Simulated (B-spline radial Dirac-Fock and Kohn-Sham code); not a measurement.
## Energy-loss ionisation edge M2 (3p1/2) of Es

System: neutral einsteinium, configuration 1s2 2s2 2p6 3s2 3p6 3d10 4s2 4p6 4d10 4f14 5s2 5p6 5d10 5f11 6s2 6p6 7s2. These are calculated numbers from a radial finite-basis atomic code; the model is the first Born approximation with generalised oscillator strengths from a Dirac-Hartree-Slater potential (longitudinal and transverse terms; continuum final states only, so no white lines or fine structure). The edge is taken at 6565.5 eV (orbital energy of the model).

The run's input, task.json:

```json
{"items": [{
  "Z": 99,
  "q": 0,
  "cfg": [[1, 0, 2], [2, 0, 2], [2, 1, 6], [3, 0, 2], [3, 1, 6], [3, 2, 10], [4, 0, 2], [4, 1, 6], [4, 2, 10], [4, 3, 14], [5, 0, 2], [5, 1, 6], [5, 2, 10], [5, 3, 11], [6, 0, 2], [6, 1, 6], [7, 0, 2]],
  "A": 252,
  "rrms": 5.8505,
  "do": "eels",
  "beams": [[60, 10], [60, 50], [80, 5], [100, 50], [120, 5], [120, 10], [120, 20], [120, 50], [200, 10], [200, 20], [300, 10], [300, 20], [300, 50], [300, 100]]
}]}
```

Launch: `python xray2_run.py task.json out`

Generalised oscillator strength df/dE of the whole subshell in 10⁻³ per eV, against momentum transfer:

| q (1/a₀) | 65 eV above | 80 eV above | 200 eV above | 250 eV above |
| --- | --- | --- | --- | --- |
| 0.0400 | 0.123 | 0.123 | 0.122 | 0.121 |
| 0.0527 | 0.123 | 0.123 | 0.122 | 0.121 |
| 0.0695 | 0.123 | 0.123 | 0.122 | 0.121 |
| 0.0916 | 0.123 | 0.123 | 0.122 | 0.121 |
| 0.121 | 0.123 | 0.123 | 0.122 | 0.121 |
| 0.159 | 0.123 | 0.123 | 0.122 | 0.121 |
| 0.210 | 0.123 | 0.123 | 0.122 | 0.121 |
| 0.277 | 0.123 | 0.123 | 0.122 | 0.121 |
| 0.365 | 0.123 | 0.123 | 0.122 | 0.121 |
| 0.481 | 0.123 | 0.123 | 0.122 | 0.121 |
| 0.634 | 0.123 | 0.124 | 0.122 | 0.121 |
| 0.836 | 0.124 | 0.124 | 0.122 | 0.121 |
| 1.10 | 0.124 | 0.124 | 0.123 | 0.122 |
| 1.45 | 0.125 | 0.125 | 0.123 | 0.122 |
| 1.91 | 0.126 | 0.127 | 0.124 | 0.124 |
| 2.52 | 0.129 | 0.129 | 0.126 | 0.125 |
| 3.33 | 0.133 | 0.133 | 0.130 | 0.129 |
| 4.39 | 0.139 | 0.139 | 0.136 | 0.134 |
| 5.78 | 0.149 | 0.148 | 0.144 | 0.143 |
| 7.62 | 0.162 | 0.161 | 0.157 | 0.155 |
| 10.0 | 0.175 | 0.175 | 0.172 | 0.170 |
| 13.2 | 0.178 | 0.178 | 0.177 | 0.176 |
| 17.5 | 0.154 | 0.154 | 0.155 | 0.155 |
| 23.0 | 0.0979 | 0.0980 | 0.100 | 0.101 |
| 30.3 | 0.0393 | 0.0394 | 0.0406 | 0.0410 |
| 40.0 | 0.00898 | 0.00901 | 0.00930 | 0.00941 |

As q goes to zero the values tend to the optical oscillator strength. At 250 eV above the edge the largest value on this grid is at q = 13.2 per a₀; a free electron at rest would take up the loss of 6816 eV at q = 22.4 per a₀, where the Bethe ridge forms once the loss is well above the edge energy.
